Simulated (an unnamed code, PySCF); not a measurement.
Species: sum formula BNH2, charge 0, multiplicity 1. SMILES: B=N
Geometry: optimised at B3LYP-D3(BJ)/def2-TZVP (unnamed code).

PBE beside other levels, property by property. Cores are frozen in the correlated levels unless marked. Open shells are spin-unrestricted. Spin-orbit coupling is left out. No relativistic terms. Basis-set limits of correlation are two-point, X^-3; Hartree-Fock from the larger set. Rows marked 298 K are enthalpies with B3LYP-D3(BJ) harmonic zero-point and thermal terms from PySCF. Atomisation energies are electronic, to ground-state atoms; the column to compare with has the core term from cc-pwCVTZ added, other frozen-core levels have none. Vertical energies are electronic, to the SCF solution reached for that spin. Anions need diffuse functions, of which def2-TZVPD holds fewer than the aug- sets. The coupled-cluster column (unnamed code) is a level with limits of its own: (a) CCSD(T)/CBS(aug-cc-pVTZ,aug-cc-pVQZ); (b) CCSD(T)/CBS(def2-TZVPPD,def2-QZVPPD).

| property | PBE/def2-TZVPD (unnamed code) | PBE0/def2-TZVPD (unnamed code) | wB97M-V/def2-TZVPD (unnamed code) | wB97X-V/def2-TZVPD (unnamed code) | coupled cluster |
|---|---|---|---|---|---|
| H-N bond dissociation enthalpy, 298 K, to B=[N] + H atom (kcal/mol) | 128.0 | 127.1 | 128.9 | 127.9 | 131.2 (a) |
| deprotonation enthalpy (H-N bond), 298 K, to B=[N-] + H+ (kcal/mol) | 372.9 | 377.7 | 374.1 | 378.3 | 375.1 (a) |
| atomisation energy (kcal/mol) | 364.8 | 353.9 | 357.7 | 354.5 | 354.8 (a) |
| vertical ionisation energy to the doublet (eV) | 11.53 | 11.32 | 11.35 | 11.34 | 11.53 (b) |
| B-H bond dissociation enthalpy, 298 K, to [B]=N + H atom (kcal/mol) | 108.9 | 108.9 | 114.5 | 114.0 | 112.2 (a) |
| proton affinity at N, enthalpy at 298 K, to B=[NH2+] (kcal/mol) | 181.9 | 185.4 | 182.7 | 186.7 | 183.8 (b) |

As the rows show:
- H-N bond dissociation enthalpy, 298 K, to B=[N] + H atom: PBE lies 3.2 kcal/mol below coupled cluster.
- deprotonation enthalpy (H-N bond), 298 K, to B=[N-] + H+: PBE lies 2.2 kcal/mol below coupled cluster.
- atomisation energy: PBE lies 10.0 kcal/mol above coupled cluster.
- vertical ionisation energy to the doublet: PBE agrees within rounding with coupled cluster.
- B-H bond dissociation enthalpy, 298 K, to [B]=N + H atom: PBE lies 3.3 kcal/mol below coupled cluster.
- proton affinity at N, enthalpy at 298 K, to B=[NH2+]: PBE lies 1.9 kcal/mol below coupled cluster.
